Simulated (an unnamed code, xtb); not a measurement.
Species: I₂, charge 0, multiplicity 1. SMILES: II

Atoms: I1, I2. Bonds: I1-I2.

Optimised bond lengths (Å) and angles (degrees) at two levels: r2SCAN/def2-TZVP with the unnamed code; PBE0/def2-TZVP with the unnamed code.

```csv
coordinate,r2SCAN/def2-TZVP,PBE0/def2-TZVP
I1-I2,2.671,2.656
```
